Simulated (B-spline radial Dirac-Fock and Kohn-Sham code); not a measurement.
## X-ray form factors of curium in several charge states

Method: configuration-average Dirac-Fock orbitals. Computed with a radial B-spline solver.

Configurations: Cm⁷⁴⁺ [Ar] 3d4; Cm⁷⁷⁺ [Ar] 3d1; Cm⁷⁸⁺ [Ne] 3s2 3p6. The first column is f₀ of Cm⁷⁴⁺, the others are differences from it.

| s (Å⁻¹) | Cm⁷⁴⁺ | Δ Cm⁷⁷⁺ | Δ Cm⁷⁸⁺ |
| --- | --- | --- | --- |
| 0 | 22.000 | -3.000 | -4.000 |
| 0.05 | 21.995 | -2.999 | -3.999 |
| 0.1 | 21.981 | -2.996 | -3.994 |
| 0.15 | 21.957 | -2.991 | -3.988 |
| 0.2 | 21.923 | -2.983 | -3.978 |
| 0.25 | 21.880 | -2.974 | -3.966 |
| 0.3 | 21.827 | -2.963 | -3.951 |
| 0.35 | 21.765 | -2.949 | -3.933 |
| 0.4 | 21.694 | -2.934 | -3.913 |
| 0.45 | 21.614 | -2.917 | -3.890 |
| 0.5 | 21.525 | -2.897 | -3.865 |
| 0.6 | 21.321 | -2.853 | -3.806 |
| 0.7 | 21.083 | -2.802 | -3.739 |
| 0.8 | 20.814 | -2.744 | -3.663 |
| 0.9 | 20.514 | -2.680 | -3.578 |
| 1 | 20.187 | -2.610 | -3.485 |
| 1.1 | 19.835 | -2.535 | -3.386 |
| 1.2 | 19.460 | -2.455 | -3.281 |
| 1.4 | 18.650 | -2.284 | -3.054 |
| 1.6 | 17.779 | -2.101 | -2.812 |
